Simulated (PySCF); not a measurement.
## Electron correlation in Cr (chromium, neutral)

[Ar] 3d4 4s2, high-spin 5D determinant (an excited configuration). Computed with PySCF 2.14 in x2c-TZVPPall with one added diffuse shell each of s, p, d, f type (7s6p5d3f1g, 80 functions), with scalar relativity by spin-free X2C-1e. Frozen: [Ne]; 14 electrons correlated.

```
  level  correlation energy (mhartree)
   CCSD                        -409.10
    (T)                         -12.04
CCSD(T)                        -421.14
```

Diagnostics: T1 = 0.021, D1 = 0.0862, largest double amplitude 0.064.

Task: Is a single reference adequate?

Result: Yes: T1 lies below 0.03 and no double amplitude reaches 0.07.

This basis was not built for core-valence correlation, so the inner-shell part is incomplete.
